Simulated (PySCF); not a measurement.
## [Pm(mal)]2+ at several levels of theory

Computed with PySCF 2.14.0 (density fitting, no spin-orbit coupling) at the geometry relaxed with PBE0:

```xyz
9
[Pm(mal)]2+ (singlet in the valence; each metal's 4f electrons, 4 of them, lie in its core potential, out of spins and levels)
Pm    0.0000    0.0000   -0.5981
O     1.3053    0.0000    1.0543
O    -1.3053    0.0000    1.0543
C     1.2181    0.0000    2.3523
C    -1.2181    0.0000    2.3523
C     0.0000    0.0000    3.0276
H     2.1748    0.0000    2.8972
H    -2.1748    0.0000    2.8972
H     0.0000    0.0000    4.1200
```

```csv
level,basis,state,HOMO (eV),gap (eV),charge on Pm1 (e),population of f-type functions on Pm1 (polarisation alone where 4f lies in the core),dipole about the centre of mass (D),largest force component (eV/Å)
PBE0,"Pm lcecp-1-SVP with ECP50, O def2-SVP, C def2-SVP, H def2-SVP",singlet,-16.77,4.48,1.86,0.07,0.92,0.02
TPSSh,the same,singlet,-16.16,3.51,1.84,0.07,0.75,0.49
BP86,the same,singlet,-15.96,2.70,1.75,0.07,0.34,0.70
```

In the lcecp rows the 4f levels are missing from HOMO and gap, and the state counts the valence alone.

Charges are Mulliken's, which hang on the basis. The relaxation used the grid (50, 194), these runs (75, 302) or, all-electron (x2c bases, spin-free X2C Hamiltonian), (99, 590).

(1) What does PBE0 with Pm lcecp-1-TZVP with ECP50, O def2-TZVP, C def2-TZVP, H def2-TZVP give here?

An lcecp potential fixes the number of 4f electrons, so in runs with it no electron can move into or out of that shell.

Answers

(1) state singlet, HOMO (eV) -16.65, gap (eV) 4.49, charge on Pm1 (e) 1.98, population of f-type functions on Pm1 (polarisation alone where 4f lies in the core) 0.08, dipole about the centre of mass (D) 0.92, largest force component (eV/Å) 0.49. Time: 22 s on 2 threads of Intel(R) Xeon(R) Platinum 8488C (Sapphire Rapids), with other jobs on the host, from free ions and atoms.
